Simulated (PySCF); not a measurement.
Gas-phase reaction: 4 Ga(CH₃)₃ = 2 Ga₂H₆ + 3 C₄H₈ (1-butene)

Energies from PySCF, thermal terms from the rigid-rotor harmonic-oscillator model, ideal gas at 1 bar. S°(298 K) at PBE0/def2-TZVP differs from the NASA 1993 table for C₄H₈ (1-butene) (-15 J/mol/K); whether the harmonic model or the table's entry is off was not settled. † marks an energy on the PBE0/def2-TZVP geometry and frequencies; other levels use their own. 6-31G* has spherical d functions here. All species are closed-shell singlets. B3LYP is the form with VWN-RPA correlation. Ga: all electrons, no relativistic terms. Methyl groups turn as free rotors in Ga(CH₃)₃. Ga₂H₆: computed as isolated molecules; such fragments, hydroxides, amides, oligomers or adducts are transient or little studied in the gas. The harmonic model lacks anharmonicity and excited electronic states, which grow with temperature; levels with a mode under 35 cm⁻¹ are left out. Internal rotation in C₄H₈ (1-butene) is treated as a harmonic vibration of one conformer, which makes the entropy rough.

ΔH° and ΔS° at 298 K: B3LYP/6-31G* 393 kJ, 53 J/K; HF/def2-TZVP† 346 kJ, 47 J/K; PBE0/def2-QZVP† 425 kJ, 47 J/K; LDA/def2-TZVP† 370 kJ, 47 J/K; ωB97X-V/def2-TZVP† 415 kJ, 47 J/K.

### Question
With the heat capacities included, give log10 K (1 bar) at 600, 800, 1000, 1200, 1800 K from B3LYP/6-31G*, HF/def2-TZVP†, PBE0/def2-QZVP†, LDA/def2-TZVP†, ωB97X-V/def2-TZVP†.

### Answer
```tsv
T (K)	B3LYP/6-31G*	HF/def2-TZVP†	PBE0/def2-QZVP†	LDA/def2-TZVP†	ωB97X-V/def2-TZVP†
600	-31.4	-27.8	-34.6	-29.9	-33.7
800	-22.7	-20.2	-25.3	-21.8	-24.7
1000	-17.4	-15.5	-19.6	-16.8	-19.1
1200	-13.7	-12.3	-15.8	-13.4	-15.3
1800	-7.3	-6.7	-9.0	-7.4	-8.7
```
